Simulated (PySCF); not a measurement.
A series of related molecules.

All values: PBE0/pcSseg-1 (PySCF) at GFN2-xTB geometries, gas phase, one conformer each.

Task: Rank by LUMO energy, lowest first.
A. `C=CN1[SiH2]CN[Si@H]1C`
B. `C=CCN1[SiH2]CN[Si@H]1C`
C. `C[Si@H]1NC[SiH2]N1C1CC1`

Result: B (0.25 eV), A (0.77 eV), C (0.90 eV).

Task: Rank by the lowest Hirshfeld charge on any atom, lowest value first.
A. `C[Si@@H]1NC[SiH2]N1`
B. `CCCN1[SiH2]CN[Si@H]1C`
C. `C=CN1[SiH2]CN[Si@H]1C`

Result: A (-0.336 e), B (-0.260 e), C (-0.248 e).

All values together:

```csv
SMILES,change,formula,μ (D),HOMO (eV),LUMO (eV),lowest IAO charge (e),highest IAO charge (e),lowest Hirshfeld charge (e),highest Hirshfeld charge (e)
C[Si@@H]1NC[SiH2]N1,parent,C2H10N2Si2,0.40,-6.49,0.73,-0.950 (N),+1.157 (Si),-0.336 (N),+0.419 (Si)
C[Si@@H]1NC[SiH2]N1C=O,H on N replaced by CHO,C3H10N2OSi2,4.22,-6.95,0.28,-0.746 (C),+1.148 (Si),-0.268 (O),+0.434 (Si)
CCN1[SiH2]CN[Si@H]1C,H on N replaced by C2H5,C4H14N2Si2,0.51,-6.43,0.66,-0.778 (N),+1.143 (Si),-0.260 (N),+0.413 (Si)
CCCN1[SiH2]CN[Si@H]1C,H on N replaced by nPr,C5H16N2Si2,0.51,-6.40,0.65,-0.777 (N),+1.143 (Si),-0.260 (N),+0.413 (Si)
CN1[SiH2]CN[Si@H]1C,H on N replaced by CH3,C3H12N2Si2,0.50,-6.41,0.68,-0.780 (N),+1.148 (Si),-0.264 (N),+0.414 (Si)
C=CCN1[SiH2]CN[Si@H]1C,H on N replaced by allyl,C5H14N2Si2,0.66,-6.49,0.25,-0.778 (N),+1.145 (Si),-0.261 (N),+0.414 (Si)
C=CN1[SiH2]CN[Si@H]1C,H on N replaced by vinyl,C4H12N2Si2,1.98,-6.03,0.77,-0.745 (C),+1.152 (Si),-0.248 (N),+0.424 (Si)
CC(=O)N1[SiH2]CN[Si@H]1C,H on N replaced by COCH3,C4H12N2OSi2,3.66,-6.80,0.36,-0.744 (C),+1.140 (Si),-0.263 (O),+0.426 (Si)
C[Si@H]1NC[SiH2]N1C1CC1,H on N replaced by cPr,C5H14N2Si2,0.67,-6.20,0.90,-0.767 (N),+1.152 (Si),-0.258 (N),+0.418 (Si)
```

Conformers: `[CH3:1][Si@@H:2]1[NH:3][CH2:4][SiH2:5][NH:6]1` with C1–Si2–N3–C4 -143°, Si2–N3–C4–Si5 25°, N3–C4–Si5–N6 -13°, C4–Si5–N6–Si2 -1°; `[CH3:1][Si@@H:2]1[NH:3][CH2:4][SiH2:5][N:6]1[CH:7]=[O:8]` with Si5–N6–C7–O8 0°, C1–Si2–N3–C4 -139°, Si2–N3–C4–Si5 23°, N3–C4–Si5–N6 -13°, C4–Si5–N6–C7 -179°; `[CH3:1][CH2:2][N:3]1[SiH2:4][CH2:5][NH:6][Si@H:7]1[CH3:8]` with C1–C2–N3–Si4 86°, C2–N3–Si4–C5 -179°, N3–Si4–C5–N6 -9°, Si4–C5–N6–Si7 23°, C5–N6–Si7–C8 -145°; `[CH3:1][CH2:2][CH2:3][N:4]1[SiH2:5][CH2:6][NH:7][Si@H:8]1[CH3:9]` with C1–C2–C3–N4 -179°, C2–C3–N4–Si5 88°, C3–N4–Si5–C6 180°, N4–Si5–C6–N7 -8°, Si5–C6–N7–Si8 23°, C6–N7–Si8–C9 -145°; `[CH3:1][N:2]1[SiH2:3][CH2:4][NH:5][Si@H:6]1[CH3:7]` with C1–N2–Si3–C4 -178°, N2–Si3–C4–N5 -9°, Si3–C4–N5–Si6 23°, C4–N5–Si6–C7 -143°; `[CH2:1]=[CH:2][CH2:3][N:4]1[SiH2:5][CH2:6][NH:7][Si@H:8]1[CH3:9]` with C1–C2–C3–N4 -126°, C2–C3–N4–Si5 -91°, C3–N4–Si5–C6 180°, N4–Si5–C6–N7 -18°, Si5–C6–N7–Si8 25°, C6–N7–Si8–C9 -140°; `[CH2:1]=[CH:2][N:3]1[SiH2:4][CH2:5][NH:6][Si@H:7]1[CH3:8]` with C1–C2–N3–Si4 -1°, C2–N3–Si4–C5 -178°, N3–Si4–C5–N6 -14°, Si4–C5–N6–Si7 25°, C5–N6–Si7–C8 -142°; `[CH3:1][C:2](=[O:3])[N:4]1[SiH2:5][CH2:6][NH:7][Si@H:8]1[CH3:9]` with C1–C2–N4–Si5 180°, C2–N4–Si5–C6 -179°, N4–Si5–C6–N7 -12°, Si5–C6–N7–Si8 23°, C6–N7–Si8–C9 -141°; `[CH3:1][Si@H:2]1[NH:3][CH2:4][SiH2:5][N:6]1[CH:7]1[CH2:8][CH2:9]1` with Si5–N6–C7–C8 -8°, C1–Si2–N3–C4 138°, Si2–N3–C4–Si5 -23°, N3–C4–Si5–N6 15°, C4–Si5–N6–C7 -177°.

Task: Give the shifts from the parent, `C[Si@@H]1NC[SiH2]N1`.

Result: 
| SMILES | change in μ (D) | change in HOMO (eV) | change in LUMO (eV) |
| --- | --- | --- | --- |
| C[Si@@H]1NC[SiH2]N1C=O | +3.82 | -0.46 | -0.45 |
| CCN1[SiH2]CN[Si@H]1C | +0.11 | +0.06 | -0.07 |
| CCCN1[SiH2]CN[Si@H]1C | +0.11 | +0.09 | -0.08 |
| CN1[SiH2]CN[Si@H]1C | +0.10 | +0.08 | -0.05 |
| C=CCN1[SiH2]CN[Si@H]1C | +0.26 | 0.00 | -0.48 |
| C=CN1[SiH2]CN[Si@H]1C | +1.58 | +0.46 | +0.04 |
| CC(=O)N1[SiH2]CN[Si@H]1C | +3.26 | -0.31 | -0.37 |
| C[Si@H]1NC[SiH2]N1C1CC1 | +0.27 | +0.29 | +0.17 |

Time and hardware: 9 timed runs behind this (PBE0/pcSseg-1 NMR shielding; inputs of 16 to 25 atoms) took 31 to 74 s of wall time each (median 62 s), on one thread of Arm Neoverse N1 or Arm Neoverse V1. The hosts were shared with other jobs, which can slow a run.
